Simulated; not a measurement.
Nudged elastic band run: Cl3F3H2Mo

input.yaml

```yaml
crystal:
  periodic: [false, false, false]
  atoms:
    - { symbol: Mo, position_ang: [0.267843, -0.44275, -0.191964] }
    - { symbol: Cl, position_ang: [0.183036, -0.565541, 2.109286] }
    - { symbol: Cl, position_ang: [2.567824, -0.157113, -0.146626] }
    - { symbol: F, position_ang: [0.036975, 1.402493, -0.13929] }
    - { symbol: Cl, position_ang: [-2.026994, -0.722337, -0.351488] }
    - { symbol: F, position_ang: [0.502032, -2.282456, -0.315869] }
    - { symbol: F, position_ang: [0.337179, -0.34465, -2.056256] }
    - { symbol: H, position_ang: [-2.028017, 2.769071, 1.773195] }
    - { symbol: H, position_ang: [-2.391876, 2.585684, 2.421011] }
basis:
  gaussian: { orbitals: def2-SVP }
hamiltonian:
  xc: revpbe
neb:
  order_check: false
  images: 5
  f_tol: 0.03
  max_iterations: 60
  final_atoms:
    - { symbol: Mo, position_ang: [-0.05183624, 0.01635249, -0.2666933] }
    - { symbol: Cl, position_ang: [0.1196257, 0.9274227, 2.64894753] }
    - { symbol: Cl, position_ang: [2.23046332, -0.10212024, 0.23542528] }
    - { symbol: F, position_ang: [0.0821102, 1.8517108, -0.41020873] }
    - { symbol: Cl, position_ang: [-2.29750093, -0.03177547, -1.2621824] }
    - { symbol: F, position_ang: [-0.32778135, -1.55013262, 0.66930726] }
    - { symbol: F, position_ang: [0.24553295, -0.56604782, -1.99879159] }
    - { symbol: H, position_ang: [-1.44421636, 0.44331698, 0.55225841] }
    - { symbol: H, position_ang: [-1.10839528, 1.25367418, 2.93393654] }
  initial_path:
    images:
      - { positions_ang: [[0.267843, -0.44275, -0.191964], [0.183036, -0.565541, 2.109286], [2.567824, -0.157113, -0.146626], [0.036975, 1.402493, -0.13929], [-2.026994, -0.722337, -0.351488], [0.502032, -2.282456, -0.315869], [0.337179, -0.34465, -2.056256], [-2.028017, 2.769071, 1.773195], [-2.391876, 2.585684, 2.421011]] }
      - { positions_ang: [[0.18040926, -0.2944245, -0.1269712], [0.1127231, -0.3784122, 2.29378949], [2.48365962, -0.10020944, -0.08705557], [0.02357536, 1.52572865, -0.09047649], [-2.11941177, -0.48460623, -0.24301083], [0.33945716, -2.11088632, -0.21095325], [0.23405139, -0.22760914, -1.9597842], [-1.81569168, 2.24909164, 1.38216306], [-1.99077044, 2.06372854, 2.14429801]] }
      - { positions_ang: [[0.09297552, -0.146099, -0.06197841], [0.0424102, -0.1912834, 2.47829298], [2.39949523, -0.04330588, -0.02748515], [0.01017571, 1.64896431, -0.04166298], [-2.21182953, -0.24687545, -0.13453367], [0.17688232, -1.93931664, -0.1060375], [0.13092379, -0.11056829, -1.86331241], [-1.60336636, 1.72911228, 0.99113112], [-1.58966488, 1.54177308, 1.86758501]] }
      - { positions_ang: [[0.00554177, 0.0022265, 0.00301439], [-0.0279027, -0.0041546, 2.66279648], [2.31533085, 0.01359768, 0.03208528], [-0.00322393, 1.77219996, 0.00715052], [-2.3042473, -0.00914468, -0.0260565], [0.01430748, -1.76774696, -0.00112175], [0.02779618, 0.00647257, -1.76684061], [-1.39104104, 1.20913293, 0.60009917], [-1.18855931, 1.01981762, 1.59087202]] }
      - { positions_ang: [[-0.01358423, 0.00693516, -0.08688818], [0.02127344, 0.30637116, 2.65818016], [2.28704167, -0.02497496, 0.09986528], [0.02522078, 1.79870357, -0.13196923], [-2.30199851, -0.01668828, -0.43809847], [-0.09972213, -1.69520885, 0.22235459], [0.1003751, -0.18436756, -1.8441576], [-1.40876615, 0.95386094, 0.58415225], [-1.16183797, 1.0977698, 2.03856019]] }
      - { positions_ang: [[-0.03271024, 0.01164382, -0.17679074], [0.07044957, 0.61689693, 2.65356384], [2.25875249, -0.0635476, 0.16764528], [0.05366549, 1.82520719, -0.27108898], [-2.29974972, -0.02423187, -0.85014043], [-0.21375174, -1.62267073, 0.44583092], [0.17295403, -0.37520769, -1.9214746], [-1.42649125, 0.69858896, 0.56820533], [-1.13511663, 1.17572199, 2.48624837]] }
      - { positions_ang: [[-0.05183624, 0.01635249, -0.2666933], [0.1196257, 0.9274227, 2.64894753], [2.23046332, -0.10212024, 0.23542528], [0.0821102, 1.8517108, -0.41020873], [-2.29750093, -0.03177547, -1.2621824], [-0.32778135, -1.55013262, 0.66930726], [0.24553295, -0.56604782, -1.99879159], [-1.44421636, 0.44331698, 0.55225841], [-1.10839528, 1.25367418, 2.93393654]] }
```

Run as:

```bash
$ dft run input.yaml --threads 4 --pin off --max-ram 5120MiB --backend cpu --events-out ev --progress --plain --runs-dir out
```

Output, in part (warnings, iteration lines, the closing report on the highest movable image, with atoms numbered from 0):

```
NEB end point (image 0): max|allowed force component| = 2.843e-2 eV/Å (the criterion of neb.relax_end_points is 1.000e-2)
NEB end point (image 6): max|allowed force component| = 3.028e-3 eV/Å (the criterion of neb.relax_end_points is 1.000e-2)
NEB iter   1: max|band force component| = 5.156e0 eV/Å  barrier→ = 4.3145 eV  barrier← = 3.4430 eV  Δτ_max = 0.2000 Å  (470 SCF iters)
NEB iter   2: max|band force component| = 2.371e0 eV/Å  barrier→ = 2.8662 eV  barrier← = 1.9947 eV  Δτ_max = 0.2000 Å  (217 SCF iters)
NEB iter   3: max|band force component| = 2.222e0 eV/Å  barrier→ = 2.0011 eV  barrier← = 1.1297 eV  Δτ_max = 0.0981 Å  (206 SCF iters)
NEB iter   4: max|band force component| = 7.655e-1 eV/Å  barrier→ = 1.7223 eV  barrier← = 0.8509 eV  Δτ_max = 0.1916 Å  (182 SCF iters)
NEB iter   5: max|band force component| = 7.407e-1 eV/Å  barrier→ = 1.6912 eV  barrier← = 0.8197 eV  Δτ_max = 0.1835 Å  (191 SCF iters)
NEB iter   6: max|band force component| = 7.508e0 eV/Å  barrier→ = 1.6282 eV  barrier← = 0.7567 eV  Δτ_max = 0.0934 Å  (184 SCF iters)
NEB iter   7: max|band force component| = 4.463e0 eV/Å  barrier→ = 1.6047 eV  barrier← = 0.7333 eV  Δτ_max = 0.1946 Å  (198 SCF iters)
NEB iter   8: max|band force component| = 9.853e-1 eV/Å  barrier→ = 1.5922 eV  barrier← = 0.7207 eV  Δτ_max = 0.1041 Å  (187 SCF iters)
NEB iter   9: max|band force component| = 3.638e-1 eV/Å  barrier→ = 1.5936 eV  barrier← = 0.7222 eV  CI = image 4  Δτ_max = 0.0846 Å  (176 SCF iters)
NEB iter  10: max|band force component| = 2.927e-1 eV/Å  barrier→ = 1.6455 eV  barrier← = 0.7741 eV  CI = image 4  Δτ_max = 0.0876 Å  (178 SCF iters)
NEB iter  11: max|band force component| = 4.565e-1 eV/Å  barrier→ = 1.6671 eV  barrier← = 0.7956 eV  CI = image 4  Δτ_max = 0.0447 Å  (188 SCF iters)
NEB iter  12: max|band force component| = 9.994e-2 eV/Å  barrier→ = 1.6576 eV  barrier← = 0.7862 eV  CI = image 4  Δτ_max = 0.0840 Å  (173 SCF iters)
NEB iter  13: max|band force component| = 1.541e-1 eV/Å  barrier→ = 1.6436 eV  barrier← = 0.7722 eV  CI = image 4  Δτ_max = 0.0425 Å  (172 SCF iters)
NEB iter  14: max|band force component| = 1.782e-1 eV/Å  barrier→ = 1.6335 eV  barrier← = 0.7621 eV  CI = image 4  Δτ_max = 0.0424 Å  (171 SCF iters)
NEB iter  15: max|band force component| = 2.107e-1 eV/Å  barrier→ = 1.6274 eV  barrier← = 0.7559 eV  CI = image 4  Δτ_max = 0.0421 Å  (170 SCF iters)
NEB iter  16: max|band force component| = 2.396e-1 eV/Å  barrier→ = 1.6159 eV  barrier← = 0.7445 eV  CI = image 4  Δτ_max = 0.0860 Å  (173 SCF iters)
NEB iter  17: max|band force component| = 3.187e-1 eV/Å  barrier→ = 1.5825 eV  barrier← = 0.7110 eV  CI = image 4  Δτ_max = 0.0844 Å  (172 SCF iters)
NEB iter  18: max|band force component| = 3.440e-1 eV/Å  barrier→ = 1.5413 eV  barrier← = 0.6699 eV  CI = image 4  Δτ_max = 0.1702 Å  (173 SCF iters)
NEB iter  19: max|band force component| = 4.048e-1 eV/Å  barrier→ = 1.4434 eV  barrier← = 0.5719 eV  CI = image 4  Δτ_max = 0.1721 Å  (187 SCF iters)
NEB iter  20: max|band force component| = 4.942e-1 eV/Å  barrier→ = 1.3403 eV  barrier← = 0.4689 eV  CI = image 4  Δτ_max = 0.1665 Å  (189 SCF iters)
NEB iter  21: max|band force component| = 1.876e-1 eV/Å  barrier→ = 1.2843 eV  barrier← = 0.4129 eV  CI = image 4  Δτ_max = 0.1793 Å  (187 SCF iters)
NEB iter  22: max|band force component| = 1.425e-1 eV/Å  barrier→ = 1.2797 eV  barrier← = 0.4083 eV  CI = image 4  Δτ_max = 0.2000 Å  (174 SCF iters)
NEB iter  23: max|band force component| = 3.146e-1 eV/Å  barrier→ = 1.2882 eV  barrier← = 0.4168 eV  CI = image 4  Δτ_max = 0.0998 Å  (186 SCF iters)
NEB iter  24: max|band force component| = 4.667e-1 eV/Å  barrier→ = 1.2994 eV  barrier← = 0.4280 eV  CI = image 4  Δτ_max = 0.0500 Å  (175 SCF iters)
NEB iter  25: max|band force component| = 2.225e-1 eV/Å  barrier→ = 1.2976 eV  barrier← = 0.4261 eV  CI = image 4  Δτ_max = 0.0440 Å  (172 SCF iters)
NEB iter  26: max|band force component| = 1.262e-1 eV/Å  barrier→ = 1.2976 eV  barrier← = 0.4261 eV  CI = image 4  Δτ_max = 0.0414 Å  (170 SCF iters)
NEB iter  27: max|band force component| = 1.199e-1 eV/Å  barrier→ = 1.3005 eV  barrier← = 0.4290 eV  CI = image 4  Δτ_max = 0.0244 Å  (169 SCF iters)
NEB iter  28: max|band force component| = 8.623e-2 eV/Å  barrier→ = 1.3029 eV  barrier← = 0.4315 eV  CI = image 4  Δτ_max = 0.0986 Å  (165 SCF iters)
NEB iter  29: max|band force component| = 4.230e-1 eV/Å  barrier→ = 1.3317 eV  barrier← = 0.4602 eV  CI = image 4  Δτ_max = 0.0504 Å  (174 SCF iters)
NEB iter  30: max|band force component| = 5.024e-1 eV/Å  barrier→ = 1.3525 eV  barrier← = 0.4810 eV  CI = image 4  Δτ_max = 0.0991 Å  (165 SCF iters)
NEB iter  31: max|band force component| = 5.256e-1 eV/Å  barrier→ = 1.3855 eV  barrier← = 0.5140 eV  CI = image 4  Δτ_max = 0.1952 Å  (174 SCF iters)
NEB iter  32: max|band force component| = 9.919e-1 eV/Å  barrier→ = 1.3025 eV  barrier← = 0.4311 eV  CI = image 4  Δτ_max = 0.1008 Å  (171 SCF iters)
NEB iter  33: max|band force component| = 6.844e-1 eV/Å  barrier→ = 1.3141 eV  barrier← = 0.4426 eV  CI = image 4  Δτ_max = 0.2000 Å  (166 SCF iters)
NEB iter  34: max|band force component| = 3.153e-1 eV/Å  barrier→ = 1.3140 eV  barrier← = 0.4426 eV  CI = image 4  Δτ_max = 0.0336 Å  (179 SCF iters)
NEB iter  35: max|band force component| = 1.833e-1 eV/Å  barrier→ = 1.3065 eV  barrier← = 0.4351 eV  CI = image 4  Δτ_max = 0.0400 Å  (160 SCF iters)
NEB iter  36: max|band force component| = 1.230e-1 eV/Å  barrier→ = 1.3043 eV  barrier← = 0.4328 eV  CI = image 4  Δτ_max = 0.0686 Å  (161 SCF iters)
NEB iter  37: max|band force component| = 6.769e-2 eV/Å  barrier→ = 1.3050 eV  barrier← = 0.4335 eV  CI = image 4  Δτ_max = 0.0200 Å  (172 SCF iters)
NEB iter  38: max|band force component| = 3.894e-2 eV/Å  barrier→ = 1.3040 eV  barrier← = 0.4326 eV  CI = image 4  Δτ_max = 0.0126 Å  (158 SCF iters)
NEB iter  39: max|band force component| = 1.362e-2 eV/Å  barrier→ = 1.3038 eV  barrier← = 0.4324 eV  CI = image 4  Δτ_max = 0.0000 Å  (409 SCF iters)
Total energy: -47584.77366889 eV, -1748.7081782138 hartree
Atom 0 at    -0.012013     0.158814     0.095350 Å, force     0.008663    -0.006443    -0.012880 eV/Å
Atom 1 at     0.712060     0.544117     2.383784 Å, force     0.003332    -0.001526     0.006320 eV/Å
Atom 2 at     2.318120    -0.153985    -0.008856 Å, force    -0.000566     0.002908     0.001107 eV/Å
Atom 3 at     0.003566     1.997843    -0.104058 Å, force    -0.002315     0.003139     0.002667 eV/Å
Atom 4 at    -2.198027     0.227850    -1.008332 Å, force    -0.007644     0.001412    -0.002898 eV/Å
Atom 5 at    -0.475771    -1.542726     0.653849 Å, force    -0.000832     0.001832     0.000866 eV/Å
Atom 6 at     0.338018    -0.292734    -1.683421 Å, force    -0.001302    -0.002453     0.007305 eV/Å
Atom 7 at    -1.879903     0.623476     1.082207 Å, force     0.006977     0.001473     0.007272 eV/Å
Atom 8 at    -1.358048     0.679744     1.691476 Å, force    -0.006314    -0.000341    -0.009758 eV/Å
Dipole moment:    -0.155968     0.073705     0.238686 e Å
```

It converged. A vibrational analysis at the climbing image gives one clearly imaginary mode, 295i cm⁻¹, and a faint second one (40i cm⁻¹) that may be numerical noise or a soft torsion: probably a first-order saddle point. The orbitals stay closed-shell, which can raise the energy where a bond breaks towards radicals; this wasn't checked here.

Final band (atoms are numbered from 1 in the order of the input):

```
image  path coordinate (Å)  energy (eV)  Mo1–Cl2 (Å)  H8–H9 (Å)  Mo1–H8 (Å)
    0                 0.00         0.00         2.31       0.77        4.41
    1                 1.55         0.00         2.31       0.77        4.80
    2                 3.09         0.02         2.31       0.77        4.45
    3                 4.64         0.40         2.32       0.77        3.32
    4                 6.18         1.30         2.43       0.80        2.16
    5                 7.23         1.10         2.86       1.47        1.73
    6                 8.27         0.87         3.06       2.54        1.67
```

Time of the run: 6.7 min on 4 threads of Intel(R) Xeon(R) Platinum 8259CL CPU @ 2.50GHz (Skylake/Cascade Lake), on a shared host, peak memory 0.26 GiB.
